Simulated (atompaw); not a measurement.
**PBE PAW (atompaw) dataset for silver (Ag), scalar-relativistic all-electron reference.**

- Element: Ag
- Generator: atompaw 4.2.0.5
- Type: PAW
- Functional: PBE
- Relativity: scalar-relativistic
- Frozen core: [Kr]
- Valence charge: 11
- Reference configuration: 4d10 5s1 5p0
- Partial waves: 5s (bound): rc 3.00 bohr; 5s channel at 0.05 Ry: rc 1.80 bohr; 5p (bound, empty): rc 3.00 bohr; 5p channel at 3.95 Ry: rc 3.00 bohr; 4d (bound): rc 1.35 bohr; 4d channel at 0.2 Ry: rc 3.00 bohr; 4f channel at 0.45 Ry: rc 3.00 bohr
- Local potential: bessel scheme, radius 2.25 bohr
- Core correction: smooth core density matched at 2.85 bohr
- Augmentation charge: sinc compensation charge, radius 2.20 bohr; PAW radius 3.00 bohr; waves and projectors: custom rrkj gramschmidtortho

All-electron outer shells of the reference configuration (PBE, scalar-relativistic, ld1.x):

```tsv
shell	level (eV)	outermost node (bohr)	outermost maximum (bohr)
4s	-95.05	0.44	0.82
4p	-58.57	0.44	0.87
4d	-7.44	0.43	1.04
5s	-4.40	1.11	2.49
5p	-0.74	1.25	3.86
```

(1) Does the generator finish with these settings?

Answers

(1) No. atompaw 4.2.0.5 stopped with "atompaw: The overlap operator has at least one negative eigenvalue!": the overlap operator built from these waves and projectors is not positive definite.

Timing: the atompaw run behind this lasted 5 s of wall time on one thread (processor not recorded).
